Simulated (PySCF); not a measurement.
C4H2F5N.
Cartesian coordinates in Å at the GFN2-xTB level; atoms count from 1:
```xyz
12
C4H2F5N angstrom
F      2.8374   -0.5230    0.1472
C      1.7306    0.2089    0.1880
F      1.9036    1.2648   -0.5993
F      1.5721    0.6450    1.4382
C      0.4845   -0.6129   -0.2579
F      0.4170   -1.7343    0.4969
F      0.6771   -1.0223   -1.5342
C     -0.7552    0.1812   -0.1482
N     -1.2414    1.3310   -0.2337
C     -2.1906    0.2076    0.0843
H     -2.5691    0.1543    1.0945
H     -2.8647   -0.1008   -0.7018
```

Method: PySCF 2.14.0, density-fitted response routines, TDDFT PBE0/def2-SVPD, vertical, gas phase, core orbitals frozen in the response.

Kohn–Sham orbitals with the atoms that hold most of them (Löwdin shares over 4%, at most four atoms; ? is withheld):

| orbital | ε (eV) | atoms |
| --- | --- | --- |
| LUMO+2 | 1.18 | F3 19%, C2 16%, F7 10%, F4 10% |
| LUMO+1 | 0.47 | C10 22%, F6 13%, C5 13%, C8 10% |
| LUMO | ? | N9 38%, C8 34%, C5 9%, F7 7% |
| HOMO | -8.80 | ? |
| HOMO-1 | -9.56 | ? |
| HOMO-2 | -11.30 | F6 18%, F7 15%, N9 14%, C5 12% |
| HOMO-3 | -12.03 | N9 31%, C10 14%, C8 12%, F6 9% |

Question: Which atoms hold the HOMO-1, and with what shares?

Answer: N9 (bonded to 2 C) 33%; C8 (bonded to 2 C and N) 22%; C10 (bonded to C, N and 2 H) 21%; H12 (bonded to C) 9%. By element: carbon 44% or more, nitrogen 33%, hydrogen 9% or more.

Question: Give the leading atoms of the HOMO.

Answer: N9 (bonded to 2 C) 41%; C10 (bonded to C, N and 2 H) 28%; C8 (bonded to 2 C and N) 19%; C5 (bonded to 2 C and 2 F) 4%. By element: carbon 50% or more, nitrogen 41%.

Question: What is the LUMO energy, and the HOMO–LUMO gap?

Answer: ε(LUMO) = -2.00 eV; the gap is 6.81 eV (0.2501 hartree).

Question: The HOMO–LUMO gap is 6.81 eV. Where does the response calculation put the lowest singlet, and from which orbitals?

Answer: S1 is at 4.79 eV (f = 0.0006), 2.01 eV below the gap, made of HOMO→LUMO (99%). 

Question: One configuration dominates each of S1, S2, S3, S4 and S7. Which, and how do the shares of the two leading atoms of either orbital change from the occupied to the empty one?

Answer: 
- S1 (4.79 eV, f 0.0006), HOMO→LUMO (99%): N9 41% → 38%, C10 28% → at most 8%, C8 19% → 34%
- S2 (6.59 eV, f 0.054), HOMO-1→LUMO (94%): N9 33% → 38%, C8 22% → 34%
- S3 (7.49 eV, f 0.0014), HOMO-2→LUMO (76%): F6 18% → at most 8%, F7 15% → 7%, N9 14% → 38%, C8 at most 13% → 34%
- S4 (8.17 eV, f 0.093), HOMO→LUMO+1 (93%): N9 41% → at most 10%, C10 28% → 22%, F6 at most 4% → 13%
- S7 (8.69 eV, f 0.0089), HOMO-1→LUMO+1 (86%): N9 33% → at most 10%, C8 22% → 10%, C10 21% → 22%, F6 at most 10% → 13%

One conformer stands for the species.

The TDDFT PBE0/def2-SVPD run behind this (12 atoms in its input) needed 52 s on one thread (processor not recorded).
